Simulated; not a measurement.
Relaxation of aminoborane (intended: SMILES BN; bond N2-H5 stretched by 0.5 A). Method: PBE/def2-TZVP, restricted.

Input:
```yaml
crystal:
  periodic: [false, false, false]
  atoms:
    - { symbol: B, position_ang: [-0.7355, -0.0329, -0.0063] }
    - { symbol: N, position_ang: [0.6398, -0.1002, 0.0021] }
    - { symbol: H, position_ang: [-1.3512, -1.0291, -0.0272] }
    - { symbol: H, position_ang: [-1.2509, 1.0187, 0.0088] }
    - { symbol: H, position_ang: [1.5406, 1.107, 0.0307] }
    - { symbol: H, position_ang: [1.1574, -0.9636, -0.0083] }
basis:
  gaussian: { orbitals: def2-TZVP }
hamiltonian:
  xc: pbe
magnetization:
  spin_polarized: false
relax:
  f_tol: 0.004
  max_steps: 150
  escape_saddle: false
```

Output:

```
[...]
integrals: 0.01 GiB planned
500 factors; their error is unknown
mean field: 0.16 GiB planned
mean field evaluation 1: about -2217.3198 eV, gradient 6.7e1 eV
mean field evaluation 2: about -2178.7523 eV, gradient 1.2e2 eV
mean field evaluation 4: about -2227.1908 eV, gradient 1.4e1 eV
mean field evaluation 8: about -2227.8042 eV, gradient 1.6e-1 eV
mean field evaluation 16: about -2227.7954 eV, gradient 1.2e-4 eV
mean field -2227.79540809 eV, -81.8699711932 hartree, gradient 5.8e-6 eV, S^2 0.000000; 0 other end points of the search recorded, 0 dependent functions left out
the calculation of the forces begins
reference -2227.79544533 eV, -81.8699725618 hartree; 8, 8 occupied and 78, 78 virtual orbitals, 500 factors
relax step   1: F+E_penalty+E_count = -2227.79540809 eV  Δ(F+E_penalty+E_count) = +0.000e0 eV  max|allowed force component| = 4.326e0 eV/Å  Δτ_max = 0.0000 Å  (27 SCF iters, accepted)
these checks for a lower state are left out or cut short: starts, cluster_reference, orbital_swaps, neighbouring_geometries, increment
integrals: 0.01 GiB planned
500 factors; their error is unknown
mean field: 0.16 GiB planned
mean field -2229.25176476 eV, -81.9234913138 hartree, gradient 7.4e-6 eV, S^2 0.000000; 0 other end points of the search recorded, 0 dependent functions left out
the calculation of the forces begins
reference -2229.25180049 eV, -81.9234926267 hartree; 8, 8 occupied and 78, 78 virtual orbitals, 500 factors
relax step   2: F+E_penalty+E_count = -2229.25176476 eV  Δ(F+E_penalty+E_count) = -1.456e0 eV  max|allowed force component| = 3.947e0 eV/Å  Δτ_max = 0.1974 Å  (28 SCF iters, accepted)
these checks for a lower state are left out or cut short: starts, cluster_reference, orbital_swaps, neighbouring_geometries, increment
integrals: 0.01 GiB planned
500 factors; their error is unknown
mean field: 0.16 GiB planned
mean field evaluation 32: about -2229.7875 eV, gradient 1.9e-5 eV
mean field -2229.78745753 eV, -81.9431776600 hartree, gradient 1.9e-5 eV, S^2 0.000000; 0 other end points of the search recorded, 0 dependent functions left out
the calculation of the forces begins
reference -2229.78749345 eV, -81.9431789799 hartree; 8, 8 occupied and 78, 78 virtual orbitals, 500 factors
relax step   3: F+E_penalty+E_count = -2229.78745753 eV  Δ(F+E_penalty+E_count) = -5.357e-1 eV  max|allowed force component| = 4.268e0 eV/Å  Δτ_max = 0.1948 Å  (33 SCF iters, accepted)
these checks for a lower state are left out or cut short: starts, cluster_reference, orbital_swaps, neighbouring_geometries, increment
integrals: 0.01 GiB planned
500 factors; their error is unknown
mean field: 0.16 GiB planned
mean field -2229.95388001 eV, -81.9492935732 hartree, gradient 2.0e-5 eV, S^2 0.000000; 0 other end points of the search recorded, 0 dependent functions left out
the calculation of the forces begins
reference -2229.95391591 eV, -81.9492948925 hartree; 8, 8 occupied and 78, 78 virtual orbitals, 500 factors
relax step   4: F+E_penalty+E_count = -2229.95388001 eV  Δ(F+E_penalty+E_count) = -1.664e-1 eV  max|allowed force component| = 6.840e-1 eV/Å  Δτ_max = 0.0689 Å  (27 SCF iters, accepted)
these checks for a lower state are left out or cut short: starts, cluster_reference, orbital_swaps, neighbouring_geometries, increment
integrals: 0.01 GiB planned
500 factors; their error is unknown
mean field: 0.16 GiB planned
mean field -2229.96313469 eV, -81.9496336765 hartree, gradient 2.1e-5 eV, S^2 0.000000; 0 other end points of the search recorded, 0 dependent functions left out
the calculation of the forces begins
reference -2229.96317066 eV, -81.9496349984 hartree; 8, 8 occupied and 78, 78 virtual orbitals, 500 factors
relax step   5: F+E_penalty+E_count = -2229.96313469 eV  Δ(F+E_penalty+E_count) = -9.255e-3 eV  max|allowed force component| = 7.927e-2 eV/Å  Δτ_max = 0.0156 Å  (28 SCF iters, accepted)
these checks for a lower state are left out or cut short: starts, cluster_reference, orbital_swaps, neighbouring_geometries, increment
integrals: 0.01 GiB planned
500 factors; their error is unknown
mean field: 0.16 GiB planned
mean field -2229.96341229 eV, -81.9496438781 hartree, gradient 2.2e-5 eV, S^2 0.000000; 0 other end points of the search recorded, 0 dependent functions left out
the calculation of the forces begins
reference -2229.96344827 eV, -81.9496452005 hartree; 8, 8 occupied and 78, 78 virtual orbitals, 500 factors
relax step   6: F+E_penalty+E_count = -2229.96341229 eV  Δ(F+E_penalty+E_count) = -2.776e-4 eV  max|allowed force component| = 7.408e-3 eV/Å  Δτ_max = 0.0054 Å  (29 SCF iters, accepted)
these checks for a lower state are left out or cut short: starts, cluster_reference, orbital_swaps, neighbouring_geometries, increment
integrals: 0.01 GiB planned
500 factors; their error is unknown
mean field: 0.16 GiB planned
mean field -2229.96341561 eV, -81.9496440002 hartree, gradient 8.5e-5 eV, S^2 0.000000; 0 other end points of the search recorded, 0 dependent functions left out
the calculation of the forces begins
reference -2229.96345160 eV, -81.9496453228 hartree; 8, 8 occupied and 78, 78 virtual orbitals, 500 factors
relax step   7: F+E_penalty+E_count = -2229.96341561 eV  Δ(F+E_penalty+E_count) = -3.324e-6 eV  max|allowed force component| = 1.720e-3 eV/Å  Δτ_max = 0.0003 Å  (17 SCF iters, accepted)
integrals: 0.01 GiB planned
500 factors; their error is unknown
mean field: 0.16 GiB planned
mean field evaluation 64: about -2229.7707 eV, gradient 8.4e0 eV
mean field -2229.96341561 eV, -81.9496440002 hartree, gradient 8.5e-5 eV, S^2 0.000000; 1 other end points of the search recorded, 0 dependent functions left out
the calculation of the forces begins
reference -2229.96345160 eV, -81.9496453228 hartree; 8, 8 occupied and 78, 78 virtual orbitals, 500 factors
Total energy: -2229.96345160 eV, -81.9496453228 hartree
Atom 0 at    -0.688873     0.015855    -0.004684 Å, force     0.001720    -0.000018    -0.000019 eV/Å
Atom 1 at     0.703674    -0.016226     0.004721 Å, force     0.000484    -0.000077     0.000002 eV/Å
Atom 2 at    -1.293211    -1.023818    -0.027055 Å, force    -0.000630    -0.000723     0.000099 eV/Å
Atom 3 at    -1.244940     1.082261     0.009841 Å, force    -0.000573     0.000724    -0.000084 eV/Å
Atom 4 at     1.281194     0.818118     0.023249 Å, force    -0.000485    -0.000264     0.000126 eV/Å
Atom 5 at     1.242356    -0.876290    -0.006273 Å, force    -0.000515     0.000359    -0.000125 eV/Å
Dipole moment:     0.432297    -0.009960     0.002919 e Å
```

Vibrations at the relaxed geometry, end of the output:

```
mean field -2229.96341121 eV, -81.9496438383 hartree, gradient 2.7e-6 eV, S^2 0.000000; 0 other end points of the search recorded, 0 dependent functions left out
the calculation of the forces begins
reference -2229.96344710 eV, -81.9496451575 hartree; 8, 8 occupied and 78, 78 virtual orbitals, 500 factors
Total energy: -2229.96345168 eV, -81.9496453255 hartree
Atom 0 at    -0.688872     0.015855    -0.004684 Å, force     0.001737    -0.000040     0.000012 eV/Å
Atom 1 at     0.703674    -0.016226     0.004721 Å, force     0.000456    -0.000010     0.000003 eV/Å
Atom 2 at    -1.293211    -1.023818    -0.027054 Å, force    -0.000613    -0.000696     0.000089 eV/Å
Atom 3 at    -1.244940     1.082261     0.009841 Å, force    -0.000580     0.000723    -0.000097 eV/Å
Atom 4 at     1.281194     0.818118     0.023249 Å, force    -0.000508    -0.000306     0.000122 eV/Å
Atom 5 at     1.242356    -0.876290    -0.006273 Å, force    -0.000492     0.000329    -0.000129 eV/Å
Dipole moment:     0.432297    -0.009960     0.002920 e Å
Vibrations: 611.14 722.98 848.04 972.48 1101.99 1121.43 1332.38 1595.51 2522.84 2605.13 3496.28 3585.16 cm⁻¹, zero-point energy 1.271792 eV
```

Outcome: the intended bonds are there; minimum. Bonds are judged by distance (1.2 times the sum of covalent radii, 1.32 for bridging hydrogen, 1.5 where pieces are held stiffly; atoms across a flat four-ring of two O, N, S or halogen bridges, and doubly bridged s-block atoms, are not joined).
